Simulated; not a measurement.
The promethium ion Pm3+, configuration [Xe] 4f4. Calculated with a radial shooting solver on a logarithmic mesh with Libxc functionals: scalar-relativistic Kohn-Sham, BLYP, spin-polarised, spherical densities, point nucleus; open shells are filled with parallel spins first (spin-orbit coupling, left out, can overturn this in heavy ions).

Normalised radial functions P(r) = r R(r), r in bohr:

r,5s down,5p up,4f down
0.002508,0.0803,0.0041,0.0000
0.003319,0.0975,0.0067,0.0000
0.004356,0.1155,0.0106,0.0000
0.005764,0.1338,0.0170,0.0000
0.007626,0.1489,0.0269,0.0000
0.01009,0.1562,0.0420,0.0000
0.01324,0.1495,0.0634,0.0001
0.01752,0.1204,0.0939,0.0002
0.02319,0.0617,0.1328,0.0005
0.03044,-0.0251,0.1749,0.0013
0.04027,-0.1327,0.2113,0.0033
0.05328,-0.2247,0.2195,0.0085
0.0705,-0.2450,0.1707,0.0207
0.09254,-0.1451,0.0493,0.0464
0.1224,0.0778,-0.1343,0.0996
0.162,0.3081,-0.2929,0.1967
0.2143,0.3421,-0.2926,0.3523
0.2814,0.0692,-0.0645,0.5569
0.3723,-0.3637,0.2952,0.7868
0.4926,-0.5321,0.4821,0.9666
0.6517,-0.1626,0.2519,1.0217
0.8554,0.4895,-0.2804,0.9369
1.132,0.9522,-0.7781,0.7511
1.498,0.9269,-0.9161,0.5294
1.966,0.5836,-0.7024,0.3276
2.601,0.2345,-0.3626,0.1675
3.441,0.0571,-0.1218,0.0676
4.553,0.0073,-0.0236,0.0190

5s down: eigenvalue -68.045 eV, 4 radial nodes at r = 0.0284, 0.112, 0.294, 0.700 bohr, <r> = 1.41 bohr, 90 % of the charge inside 2.03 bohr. 5p up: eigenvalue -49.396 eV, 3 radial nodes at r = 0.100, 0.296, 0.748 bohr, <r> = 1.61 bohr, 90 % of the charge inside 2.33 bohr. 4f down (empty): eigenvalue -29.722 eV, 0 radial nodes, <r> = 0.956 bohr, 90 % of the charge inside 1.64 bohr.

Cost: the run behind this took 0.25 s (wall time) on one thread of Arm Neoverse V2. The host was shared with other jobs.
